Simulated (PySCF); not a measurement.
Here is a job for PySCF.
```python
from pyscf import gto, scf, solvent

mol = gto.Mole()
mol.atom = '''
    C    -0.042363    0.943018    0.116436
    C     1.460687    0.703025   -0.003663
    Cl   -0.807666   -0.778354    0.014588
    H    -0.369318    1.357038   -0.879022
    H     1.947383    1.686893   -0.015681
    H     1.833947    0.158331    0.870838
    H     1.808367    0.153491   -0.900761
'''
mol.basis = '6-31g*'
mol.charge = -1
mol.spin = 0
mol.verbose = 4
mol.build()

mf = scf.RHF(mol)
mf = mf.PCM()
mf.with_solvent.method = 'IEF-PCM'
mf.with_solvent.eps = 7.4257
mf.with_solvent.lebedev_order = 11
mf.kernel()
```

Question: What total energy does PySCF with HF/6-31G*, IEF-PCM(tetrahydrofuran) give?

Answer: -537.5431 Eh

Question: What is the computed nuclear repulsion energy (HF/6-31G*, IEF-PCM(tetrahydrofuran))?

Answer: 92.2287 Eh

Question: What Mulliken (on the basis functions themselves) charges in atom order does HF/6-31G*, IEF-PCM(tetrahydrofuran) give?

Answer: C1 -0.50, C2 -0.46, Cl3 -0.45, H4 0.06, H5 0.13, H6 0.13, H7 0.10

Question: What HOMO-LUMO gap does HF/6-31G*, IEF-PCM(tetrahydrofuran) give?

Answer: 13.41 eV

Question: What HOMO energy does HF/6-31G*, IEF-PCM(tetrahydrofuran) give?

Answer: -6.13 eV

Question: What is the computed number of basis functions (HF/6-31G*, IEF-PCM(tetrahydrofuran))?

Answer: 54
